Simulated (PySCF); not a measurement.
Job file and geometry (Å, from GFN2-xTB) of an NMR shielding run on `CSc1cpccc1C`, C$_{7}$H$_{9}$PS, GIAO PBE0/pcSseg-1 NMR shielding, non-relativistic, gas phase in PySCF 2.14.0, density-fitted response routines; density fitting, a coarse starting grid and PySCF grid level 2 are the driver's defaults:

```
$ OMP_NUM_THREADS=1 python probes_run.py task.json out

{"job": {"kind": "nmr", "xc": "PBE0", "basis": "pcSseg-1"}, "charge": 0, "multiplicity": 1}
C      3.038968     0.275032    -0.520366
S      1.607126    -0.832362    -0.621575
C      0.239538     0.124256    -0.008553
C      0.401421     1.426940     0.412283
P     -0.848614     2.459661     1.025331
C     -2.198259     1.385235     0.926121
C     -2.139862     0.085976     0.463651
C     -0.993545    -0.546896     0.010244
C     -1.063336    -1.962543    -0.467231
H      2.888286     1.145982    -1.152432
H      3.223811     0.560039     0.511709
H      3.874679    -0.309356    -0.894086
H      1.381987     1.879524     0.371359
H     -3.154391     1.771683     1.254986
H     -3.058826    -0.487753     0.451812
H     -0.741713    -2.025306    -1.507023
H     -2.074288    -2.352507    -0.385481
H     -0.391740    -2.591288     0.117592
```

Problem. Write the output of this run.

Solution. 
```
coarse grid: 16432 points
cycle   1  E = -1010.9364376957  dE =  1.348e+00  |g| = 3.839e-01  |ddm| = 4.367e+00
cycle   2  E = -1010.9238034911  dE =  1.263e-02  |g| = 4.415e-01  |ddm| = 8.499e-01
cycle   3  E = -1010.9742140117  dE = -5.041e-02  |g| = 8.747e-02  |ddm| = 5.827e-01
cycle   4  E = -1010.9762420420  dE = -2.028e-03  |g| = 3.648e-02  |ddm| = 1.638e-01
cycle   5  E = -1010.9765551292  dE = -3.131e-04  |g| = 1.548e-02  |ddm| = 5.487e-02
cycle   6  E = -1010.9766205302  dE = -6.540e-05  |g| = 3.361e-03  |ddm| = 2.154e-02
cycle   7  E = -1010.9766231103  dE = -2.580e-06  |g| = 1.257e-03  |ddm| = 4.165e-03
final grid: 150480 points
cycle   8  E = -1011.0333647739  dE = -3.469e-05  |g| = 1.021e-02  |ddm| = 4.944e-02
cycle   9  E = -1011.0333386903  dE =  2.608e-05  |g| = 1.400e-02  |ddm| = 2.460e-02
cycle  10  E = -1011.0333910283  dE = -5.234e-05  |g| = 1.696e-03  |ddm| = 1.778e-02
cycle  11  E = -1011.0333918450  dE = -8.168e-07  |g| = 4.045e-04  |ddm| = 2.672e-03
cycle  12  E = -1011.0333918855  dE = -4.045e-08  |g| = 1.547e-04  |ddm| = 6.701e-04
cycle  13  E = -1011.0333918914  dE = -5.877e-09  |g| = 4.018e-05  |ddm| = 1.900e-04
cycle  14  E = -1011.0333918918  dE = -4.266e-10  |g| = 1.223e-05  |ddm| = 5.743e-05
converged SCF energy = -1011.0333918918

GIAO shielding tensors (ppm)
atom      isotropic    diamagn.    paramagn.     s11        s22        s33       span
  0 C      168.135     252.932     -84.797    160.485    161.429    182.491     22.006
  1 S      477.031    1059.037    -582.006    361.986    399.926    669.181    307.195
  2 C       34.484     261.817    -227.333    -52.471      8.984    146.940    199.411
  3 C       35.188     260.843    -225.655   -124.120     45.261    184.423    308.543
  4 P      100.347     968.023    -867.676   -168.065    -47.113    516.220    684.285
  5 C       27.476     265.104    -237.629   -137.945     39.630    180.742    318.687
  6 C       47.312     251.050    -203.738    -58.862     44.150    156.647    215.508
  7 C       46.706     259.738    -213.032    -45.259     11.756    173.621    218.881
  8 C      161.874     247.126     -85.252    146.050    156.725    182.847     36.797
  9 H       29.200      31.233      -2.033     24.591     26.441     36.567     11.975
 10 H       29.211      31.243      -2.032     24.610     26.442     36.581     11.970
 11 H       29.267      28.620       0.647     23.693     26.810     37.299     13.607
 12 H       23.320      34.818     -11.497     19.080     19.197     31.685     12.605
 13 H       22.856      29.558      -6.701     20.734     20.780     27.056      6.322
 14 H       23.725      31.810      -8.085     18.793     23.777     28.604      9.810
 15 H       29.097      29.648      -0.551     23.729     29.310     34.253     10.524
 16 H       29.350      29.427      -0.077     23.736     28.598     35.715     11.979
 17 H       29.084      29.687      -0.603     23.658     29.441     34.153     10.495
```

Problem. Turn these shieldings into chemical shifts. Shifts are taken against calculated references (same method and geometry level): TMS for ¹³C (σref 186.93), ¹H (σref 31.72); ³³S (σref 503.73) against CS2; ³¹P (σref 318.38) against H3PO4.

Solution. Averaging equivalent atoms: C 5: 159.4; C 2: 152.4; C 3: 151.7; C 7: 140.2; C 6: 139.6; C 8: 25.1; C 0: 18.8; S 1: 27; P 4: 218.0; H 13: 8.86; H 12: 8.40; H 14: 7.99; H 15/16/17: 2.54; H 9/10/11: 2.49 ppm. Experimental scales use liquid or dissolved standards, which lie at an offset from isolated H3PO4.

Size and cost of the density-fitted run: 212 basis functions, 36 s wall time on 1 thread of an Arm Neoverse V2, shared host; peak memory 1 GiB.
